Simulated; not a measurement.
`BB[SiH2]O` + H₂O → `BBO` + silanol at 700 K and 1 bar (formal hydrolysis of a B–Si bond).

Calculated with an electronic-structure code (gas phase, PBE0-D4/def2-TZVP geometries, no zero-point term in ΔE). CCSD(T)/CBS is the MP2 limit (def2-TZVPP, def2-QZVPP) plus CCSD(T) − MP2 in def2-TZVPP, frozen cores. This one scheme is used for every species. Each species was taken in one conformer, which may not be the lowest. Close contacts that the SMILES don't draw, and that count in the energies: H···B 1.34 Å in `BB[SiH2]O`.

| species | CCSD(T)/CBS energy (Eh) | H − E (kJ/mol) | S (J/(mol·K)) |
| --- | --- | --- | --- |
| `BB[SiH2]O` | -417.43624 | 245.4 | 445.9 |
| H₂O | -76.37941 | 80.5 | 218.4 |
| `BBO` | -127.16606 | 173.8 | 343.9 |
| `O[SiH3]` | -366.69042 | 144.6 | 321.7 |

H − E and S are ideal-gas, rigid-rotor, harmonic terms from PBE0-D4/def2-TZVP, for one conformer and one mirror image of each species. 1 Eh = 2625.50 kJ/mol, R = 8.31446 J/(mol·K).

**Question.** By hand: ΔE, ΔH, ΔS and ΔG.

**Answer.** ΔE = (-127.16606) + (-366.69042) − (-417.43624) − (-76.37941) = -0.04083 Eh = -107.2 kJ/mol. Δ(H − E) = 173.8 + 144.6 − 245.4 − 80.5 = -7.5, so ΔH = -114.7 kJ/mol. ΔS = 343.9 + 321.7 − 445.9 − 218.4 = 1.3 J/(mol·K). ΔG = -114.7 − 700 × (1.3)/1000 = -115.6 kJ/mol.

**Question.** By hand: the equilibrium constant, and the temperature at which ΔG would vanish if ΔH and ΔS stayed fixed.

**Answer.** log₁₀ K = −ΔG/(RT ln 10) = 8.6. ΔH and −TΔS have one sign here, so there is no such temperature.

The number of gas molecules stays the same, so ΔS is small and ΔH decides. A doubt of 5 kJ/mol in ΔE shifts log₁₀ K by 0.4 here. Other conformers and mirror images would add mixing entropy, several J/(mol·K) or more a flexible species. These are equilibria of isolated gas molecules and say nothing of rates. Largest T1 diagnostic: 0.013 (customary marks: 0.02 for closed shells, 0.045 for open ones).

ΔS is within the doubt of such terms, so its sign, and with it that verdict, could turn.

Wall times of runs on species here (3 to 10 atoms): PBE0-D4/def2-TZVPP single point (4 runs), 0.2 to 2.8 s each; CCSD(T)/def2-QZVPP single point, 1.4 s; MP2/def2-QZVPP single point (3 runs), 4.3 to 19 s each; PBE0-D4/def2-TZVP relaxation (4 runs), 0.8 to 35 s each; CCSD(T)/def2-TZVPP single point (4 runs), 0.3 to 65 s each; PBE0-D4/def2-TZVP vibrational analysis (4 runs), 0.8 s to 1.9 min each. They ran on 2 threads of Arm Neoverse V2 (where recorded). Some hosts were shared, and the program was a development build.
